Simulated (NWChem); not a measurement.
|  | SMILES | formula | geometry optimised at |
|---|---|---|---|
| A | [OH][TiH3] | TiH4O | PBE0/def2-SVP |
| B | O[SiH3] | SiH4O | PBE0/def2-SVP |
| C | [Br][BiH2] | BiH2Br | PBE0/def2-SVP |
| D | [GaH2][Br] | GaH2Br | PBE0/def2-SVP |

Task: Rank by lowest singlet excitation energy, lowest first, as NWChem gives it at PBE/def2-SVPD, TDA; def2 core potentials past Kr.

Result: A (3.36 eV), C (3.82 eV), D (4.18 eV), B (6.39 eV)
